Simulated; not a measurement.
The aim was a calculation of Cl$_{2}$Se, singlet, geometry from GFN2-xTB with WB97X/def2-SVP.

The program was given this input:
Input:
```yaml
crystal:
  periodic: [false, false, false]
  atoms:
    - {symbol: Se, position_ang: [0.00136488, 0.00124916, 0.68646471]}
    - {symbol: Cl, position_ang: [1.04133364, 1.25945705, -0.69083200]}
    - {symbol: Cl, position_ang: [-1.04406340, -1.26195537, -0.68209743]}
basis:
  gaussian:
    orbitals: def2-SVP
hamiltonian:
  xc: {name: wB97X}
magnetization: {spin_polarized: true, initial_magnetization: 1}
```

The log (banner, timings and long lists left out):

```
Error: a molecule whose nuclei and cores have a total charge of 68 cannot have a net charge of 0 together with 1 unpaired electrons
```

Problem. Diagnose this run.

Solution. initial_magnetization was given the multiplicity, not the unpaired electrons. The program stops before any SCF cycle: `Error: a molecule whose nuclei and cores have a total charge of 68 cannot have a net charge of 0 together with 1 unpaired electrons`. Mend: 0.
```diff
   xc: {name: wB97X}
-magnetization: {spin_polarized: true, initial_magnetization: 1}
```
The mended run converges to -3321.39151 Eh.
